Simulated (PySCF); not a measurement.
Input for PySCF:
```python
from pyscf import gto, scf, mp

mol = gto.Mole()
mol.atom = '''
    C    -0.799341    2.700150   -0.409669
    C    -0.416402    1.406593   -0.213409
    C    -1.394587    0.382993    0.027566
    C    -1.011676   -0.923257    0.226004
    C    -1.995283   -2.011708    0.478465
    C     0.362508   -1.224540    0.185788
    C     1.362473   -0.261726   -0.046218
    C     2.791509   -0.677920   -0.070393
    C     0.972568    1.042575   -0.243854
    H    -1.839301    2.990619   -0.389947
    H    -0.076747    3.481736   -0.592043
    H    -2.437872    0.660482    0.049736
    H    -1.909602   -2.781648   -0.286850
    H    -3.013306   -1.634939    0.481918
    H    -1.794262   -2.485810    1.437983
    H     0.666645   -2.251909    0.341661
    H     2.952553   -1.426861   -0.844349
    H     3.448306    0.165519   -0.258977
    H     3.067892   -1.131024    0.880483
    H     1.705079    1.814871   -0.425299
'''
mol.basis = 'sto-3g'
mol.charge = 0
mol.spin = 1
mol.verbose = 4
mol.build()

mf = scf.UHF(mol)
mf.kernel()

pt = mp.MP2(mf)
pt.kernel()
print('E(MP2) = %.10f' % pt.e_tot)
```

### Question
Give the SCF-reference Mulliken (on the basis functions themselves) charges in atom order at the level PySCF with MP2/STO-3G.

### Answer
C1 -0.12, C2 -0.01, C3 -0.06, C4 0.01, C5 -0.19, C6 -0.06, C7 0.01, C8 -0.19, C9 -0.06, H10 0.06, H11 0.06, H12 0.06, H13 0.07, H14 0.06, H15 0.07, H16 0.05, H17 0.07, H18 0.06, H19 0.07, H20 0.06

### Question
What is the computed SCF-reference <S^2> (MP2/STO-3G)?

### Answer
1.668. This is far above the value of a pure doublet: the UHF reference is heavily spin-contaminated, and the MP2 energies rest on it.

### Question
What is the computed number of basis functions (MP2/STO-3G)?

### Answer
56

### Question
Predict the MP2 correlation energy from MP2/STO-3G.

### Answer
-0.4092 Eh

### Question
What is the computed total energy (MP2/STO-3G)?

### Answer
-343.454627 Ha

These values belong to the state on which the SCF converged, which isn't shown to be the lowest.
